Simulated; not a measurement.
Removal energies from neutral francium, [Rn] 7s1, by Delta-SCF beside the eigenvalue of the level emptied. Calculated with a radial shooting solver on a logarithmic mesh with Libxc functionals: non-relativistic Kohn-Sham, PBE, spin-polarised, spherical densities, point nucleus. Open shells are filled with parallel spins first.

| removed from | final configuration | Delta-SCF (eV) | -eigenvalue (eV) |
|---|---|---|---|
| 7s | [Rn] | 3.681 | 2.111 |
| 6p | [Hg] 6p5 7s1 | 16.288 | 12.513 |
| 6s | [Xe] 4f14 5d10 6s1 6p6 7s1 | 26.910 | 22.688 |
| 5d | [Xe] 4f14 5d9 6s2 6p6 7s1 | 71.223 | 64.153 |

Timing: 5 timed runs behind this took 0.25 to 4 s of wall time each (median 0.26 s), on one thread (processor not recorded).
